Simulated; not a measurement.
Results of a calculation; reference values are marked as such.
All-electron atom: the chlorine ion Cl+ in [Ne] 3s2 3p4 (the NIST ground configuration).

Code: a radial shooting solver on a logarithmic mesh with Libxc functionals. Model: scalar-relativistic Kohn-Sham, SCAN, spin-polarised, spherical densities, finite nucleus; open shells are filled with parallel spins first; meta-GGA in the generalised Kohn-Sham scheme; Fermi nuclear charge, rms radius 3.3654 fm.

Energy parts (eV):
part                      energy
total                 -12549.395
kinetic                12607.318
electron-nucleus      -29734.157
Hartree                 5339.084
exchange-correlation    -761.639

Orbitals (lengths in bohr, moments of r in powers of bohr; r(max) is where P^2 peaks):
orbital,occ.,eigenvalue (eV),r(max)
1s up,1,-2779.079,0.05948
1s down,1,-2778.555,0.05948
2s up,1,-270.9036,0.3609
2s down,1,-270.6160,0.3612
2p up,3,-207.8542,0.3017
2p down,3,-207.2783,0.3021
3s up,1,-34.3086,1.268
3s down,1,-31.3297,1.272
3p up,3,-20.8844,1.387
3p down,1,-18.1052,1.396

The highest occupied level is 3p down at -18.105 eV. The electron density at the nucleus is 3601 e/bohr^3 (large components only). Summed over all electrons, <r^2> = 20.43 bohr^2, which gives a Langevin (diamagnetic) susceptibility term of -16.2 x 10^-6 cm^3/mol. Spin moment in Bohr magnetons: 2. The spin density at the nucleus is 0.2494 e/bohr^3 (1s -0.3894, 2s 0.3631, 3s 0.2757). The density falls to 0.001 e/bohr^3 at r = 3.54 bohr. For comparison, the ionisation energy in NIST's Atomic Spectra Database is 23.814 eV (measured). In exact Kohn-Sham theory the highest level is minus the ionisation energy, but local and semilocal functionals leave it too shallow, through self-interaction and a potential that decays too fast; potentials with the right tail come closer.

Cost: the calculation behind this took 0.2 s of wall time on one thread (processor not recorded).
